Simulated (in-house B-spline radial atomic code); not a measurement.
Inner levels of radium as electrons are removed. A shift is the extra binding of the orbital against the neutral atom ([Rn] 7s2). Computed with a radial B-spline atomic code at the basis-set limit: non-relativistic Hartree-Fock, average of the configuration, point nuclei.

This level leaves out relativity, spin-orbit splitting included, which matters for heavy ions.

| ion | configuration | shift of 3s (eV) | shift of 2p (eV) | shift of 4s (eV) | radius of 3s (bohr) | radius of 2p (bohr) | radius of 4s (bohr) | Σ<r²> (bohr²) | change of density at nucleus (bohr⁻³) |
| --- | --- | --- | --- | --- | --- | --- | --- | --- | --- |
| Ra31+ | [Kr] 4d10 4f11 | 934.97 | 959.04 | 875.2 | 0.17938 | 0.060827 | 0.3774 | 4.9969 | -514.98 |
| Ra32+ | [Kr] 4d10 4f10 | 1005.42 | 1029.79 | 933.85 | 0.17929 | 0.06083 | 0.37568 | 4.7846 | -473.31 |
| Ra33+ | [Kr] 4d10 4f9 | 1077.21 | 1102.03 | 993.31 | 0.1792 | 0.060833 | 0.37394 | 4.5808 | -429.95 |
| Ra34+ | [Kr] 4d10 4f8 | 1150.34 | 1175.76 | 1053.56 | 0.1791 | 0.060835 | 0.37219 | 4.3849 | -384.93 |
| Ra35+ | [Kr] 4d10 4f7 | 1224.78 | 1250.97 | 1114.59 | 0.179 | 0.060838 | 0.37043 | 4.1965 | -338.24 |
| Ra36+ | [Kr] 4d10 4f6 | 1300.52 | 1327.66 | 1176.4 | 0.17889 | 0.06084 | 0.36867 | 4.0152 | -289.9 |
| Ra37+ | [Kr] 4d10 4f5 | 1377.56 | 1405.82 | 1238.96 | 0.17878 | 0.060843 | 0.3669 | 3.8405 | -239.89 |
| Ra38+ | [Kr] 4d10 4f4 | 1455.86 | 1485.44 | 1302.29 | 0.17866 | 0.060846 | 0.36513 | 3.6721 | -188.24 |
| Ra39+ | [Kr] 4d10 4f3 | 1535.43 | 1566.52 | 1366.36 | 0.17853 | 0.060849 | 0.36336 | 3.5096 | -134.91 |
| Ra40+ | [Kr] 4d10 4f2 | 1616.24 | 1649.05 | 1431.17 | 0.1784 | 0.060851 | 0.36159 | 3.3528 | -79.955 |
| Ra41+ | [Kr] 4d10 4f1 | 1698.29 | 1733.04 | 1496.71 | 0.17825 | 0.060854 | 0.35982 | 3.2013 | -23.323 |
| Ra42+ | [Kr] 4d10 | 1781.56 | 1818.47 | 1562.97 | 0.17811 | 0.060857 | 0.35806 | 3.055 | 34.939 |
| Ra43+ | [Kr] 4d9 | 1860.67 | 1906.82 | 1626.01 | 0.17794 | 0.060847 | 0.35658 | 2.8936 | 106.98 |
| Ra44+ | [Kr] 4d8 | 1940.59 | 1996.27 | 1689.58 | 0.17777 | 0.060838 | 0.35511 | 2.7359 | 180.41 |
| Ra45+ | [Kr] 4d7 | 2021.31 | 2086.81 | 1753.66 | 0.17759 | 0.060828 | 0.35365 | 2.5817 | 255.23 |
| Ra46+ | [Kr] 4d6 | 2102.82 | 2178.45 | 1818.25 | 0.17741 | 0.060818 | 0.3522 | 2.4308 | 331.48 |
| Ra47+ | [Kr] 4d5 | 2185.13 | 2271.16 | 1883.35 | 0.17723 | 0.060807 | 0.35076 | 2.2833 | 409.09 |
| Ra48+ | [Kr] 4d4 | 2268.22 | 2364.97 | 1948.97 | 0.17704 | 0.060797 | 0.34933 | 2.139 | 488.11 |
| Ra49+ | [Kr] 4d3 | 2352.1 | 2459.85 | 2015.1 | 0.17685 | 0.060786 | 0.34791 | 1.9979 | 568.54 |
| Ra50+ | [Kr] 4d2 | 2436.77 | 2555.82 | 2081.74 | 0.17666 | 0.060774 | 0.3465 | 1.8597 | 650.38 |

Cost: 21 timed runs behind this took 0.04 to 0.18 s of wall time each (median 0.07 s), on one thread (processor not recorded).
